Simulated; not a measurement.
Relaxation path of [H9Si4]+ (intended: bonds 9 H–Si, 3 Si–Si) (torsions set: Si1-Si2-Si3-Si4 = 90 deg, Si2-Si3-Si4-H11 = -60 deg). Level of theory: PBE0/def2-TZVP, restricted as run.

```xyz
13

Si     2.4693     1.8220     0.0214
Si     1.2091    -0.1849     0.0251
Si    -0.8100    -1.1124     0.8599
Si    -2.6068    -0.8031    -0.6349
H      3.8218     1.6184    -0.5088
H      2.5106     2.3059     1.4036
H      1.6975     2.7314    -0.8338
H      1.8971    -1.1292    -0.8721
H     -0.4316    -2.4974     1.1972
H     -0.9240    -0.4162     2.1552
H     -2.8334     0.6159    -0.8674
H     -2.2155    -1.4881    -1.8711
H     -3.7841    -1.4622    -0.0740
```
Charge +1, spin multiplicity 1.

Energy above the end point at the optimiser's evaluations (trial steps that it rejected included):

(evaluation, kcal/mol): (1, 18.36); (3, 14.53); (5, 14.14); (6, 14.03); (8, 14.06); (10, 13.94); (12, 13.87); (14, 13.80); (16, 13.75); (17, 13.73); (19, 13.70); (21, 13.68); (23, 13.65); (25, 13.63); (27, 13.58); (28, 13.56); (30, 13.49); (32, 13.26); (34, 12.40); (36, 10.27); (38, 3.93); (39, 1.14); (41, 0.29); (43, 0.10); (45, 0.03); (47, 0.01); (49, 0.01); (50, 0.00); (52, 0.00); (54, 0.00)

Distances along the way (Å):

| evaluation | Si2–H11 |
|---|---|
| 1 | 4.22 |
| 11 | 3.81 |
| 22 | 3.54 |
| 32 | 3.00 |
| 43 | 1.69 |
| 54 | 1.68 |

Outcome: it rearranges (formed Si2–H11); minimum (C1). On the way the run lingered on a plateau 14.0 kcal/mol above its end.
